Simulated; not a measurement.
Reactions of CH₆SSi₂, SMILES `S[SiH]1C[SiH2]1`.

Gas-phase electronic energies from the program, PBE0-D4/def2-TZVP geometries. CBS: MP2 limit from def2 TZ/QZ plus the TZ coupled-cluster correction, frozen cores. This one scheme is used for every species, atoms too. Functionals use def2-TZVPP. Open shells (•) are unrestricted, without spin–orbit coupling. Spin–orbit coupling would lower the free atoms: a little for C, S, Si. For Se outer-core shells are correlated without core-valence functions, so the limit isn't a true one: a few kJ/mol of doubt a bond, and 10 to 20 or more in all where bonds break to atoms. Scalar relativity is left out up to krypton. One conformer a species, not always the lowest. Close contacts that the SMILES don't draw, and that count in the energies: H···Si 1.63 Å in `O[SiH]1C[SiH2]1`.

```json
{"reaction": "`S[SiH]1C[SiH2]1` + H₂O → `O[SiH]1C[SiH2]1` + H₂S", "CCSD(T)/CBS(def2) (kJ/mol)": "3"}
{"reaction": "`S[SiH]1C[SiH2]1` + NH₃ → `N[SiH]1C[SiH2]1` + H₂S", "CCSD(T)/CBS(def2) (kJ/mol)": "20"}
{"reaction": "`S[SiH]1C[SiH2]1` + HCl → `Cl[SiH]1C[SiH2]1` + H₂S", "CCSD(T)/CBS(def2) (kJ/mol)": "?"}
{"reaction": "`S[SiH]1C[SiH2]1` → `[SiH3][SiH]1CS1`", "CCSD(T)/CBS(def2) (kJ/mol)": "-12"}
{"reaction": "`S[SiH]1C[SiH2]1` → C• + 6 H• + S• + 2 Si•", "CCSD(T)/CBS(def2) (kJ/mol)": "3212"}
{"reaction": "`S[SiH]1C[SiH2]1` + `BO` → `OB[SiH]1C[SiH2]1` + H₂S", "CCSD(T)/CBS(def2) (kJ/mol)": "64"}
{"reaction": "`S[SiH]1C[SiH2]1` + H₂ → `C1[SiH2][SiH2]1` + H₂S", "CCSD(T)/CBS(def2) (kJ/mol)": "?"}
{"reaction": "`S[SiH]1C[SiH2]1` + H₂Se → `[SeH][SiH]1C[SiH2]1` + H₂S", "CCSD(T)/CBS(def2) (kJ/mol)": "-9"}
```

(1) Fill in the missing values. (Best estimate.)

Largest T1 diagnostic: 0.015, for `OB[SiH]1C[SiH2]1`.

## Answers

(1) Computed: `S[SiH]1C[SiH2]1` + HCl → `Cl[SiH]1C[SiH2]1` + H₂S: -31.3 kJ/mol; `S[SiH]1C[SiH2]1` + H₂ → `C1[SiH2][SiH2]1` + H₂S: +39.3 kJ/mol.

Wall times of runs on species here (2 to 12 atoms): PBE0-D4/def2-TZVPP single point (15 runs), 0.05 to 4.5 s each on 2 to 4 threads; PBE0-D4/def2-TZVP vibrational analysis (13 runs), 0.15 s to 2.7 min each on 2 threads; PBE0-D4/def2-TZVP relaxation (15 runs), 0.15 to 46 s each on 2 to 4 threads; CCSD(T)/def2-TZVPP single point (15 runs), 0.1 s to 4.6 min each on 2 to 4 threads. They ran on various AMD EPYC, Arm Neoverse and Intel Xeon processors (where recorded). Some hosts were shared, and the program was a development build.
